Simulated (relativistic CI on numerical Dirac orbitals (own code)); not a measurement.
# One change at a time: Bk78+

Base calculation: Dirac-Coulomb-Breit CI, orbitals from a KLI potential per configuration, model QED, unscaled Slater integrals.

Configurations in the expansion (outside the closed core [Ne]): 3s2.3p6.3d, 3s2.3p5.3d2, 3s.3p6.3d2, 3s2.3p6.4s, 3s2.3p6.4p, 3s2.3p6.4d, 3s2.3p5.3d.4s, 3s2.3p6.4f, 3s2.3p5.3d.4p, 3p6.3d3, 3p5.3d4, 3p5.3d3.4s. Double excitations out of closed p, d and f shells are left out; levels of such configurations are missing from the list, as are those of other unlisted configurations, and high levels can miss mixing partners. These lack a partner that the ground configuration has and come out too high: 3s2.3p5.3d.4p.

Variants: (1) configuration mixing switched off. Shifts of the energy above 3s2.3p6.3d 2D_3/2, in eV, for the lowest level and the first level of each name with at least 55 % of one term (blank where a level changes its place among those of its configuration and J or its character, or is not in the variant):

| Level | Base | Δ(1) |
| --- | --- | --- |
| 3s2.3p6.3d 2D_3/2 | 0.00 | 0.00 |
| 3s2.3p6.3d 2D_5/2 | 271.64 | -0.03 |
| 3s2.3p5.3d2 4D°_1/2 | 370.15 | -0.68 |
| 3s2.3p5.3d2 4G°_9/2 | 630.37 | -0.69 |
| 3s2.3p5.3d2 2H°_11/2 | 645.18 | -0.69 |
| 3s2.3p5.3d2 2G°_9/2 | 670.87 | -0.69 |
| 3s2.3p5.3d2 2F°_5/2 | 707.10 | -0.40 |
| 3s2.3p5.3d2 2P°_1/2 | 715.20 | -0.67 |
| 3s2.3p5.3d2 4G°_11/2 | 900.37 | -0.68 |
| 3s2.3p5.3d2 2H°_9/2 | 1970.28 | -0.69 |
| 3s.3p6.3d2 4F_3/2 | 2034.93 | -0.82 |
| 3s.3p6.3d2 4F_7/2 | 2301.50 | -0.80 |
| 3s.3p6.3d2 4P_3/2 | 2316.82 | -0.83 |
| 3s.3p6.3d2 2G_9/2 | 2324.53 | -0.73 |

At this charge energies of transitions that change n are usually good to better than 1 %, and those within a shell (Δn = 0) to a few per cent.

Ionisation energy from the two ground configurations alone: base 10478.3 eV. The NIST ASD value (theoretical) is 10480 eV.

LS names give the leading component of a level, which can be under half, so a name can repeat, a term be missing and a line seem to break the LS rules.

Of two timed runs behind this, the shorter took 1 s of wall time and the longer 1.2 s, on one thread of Intel Xeon Platinum 8259CL (Skylake/Cascade Lake). The hosts were shared with other jobs, which can slow a run.
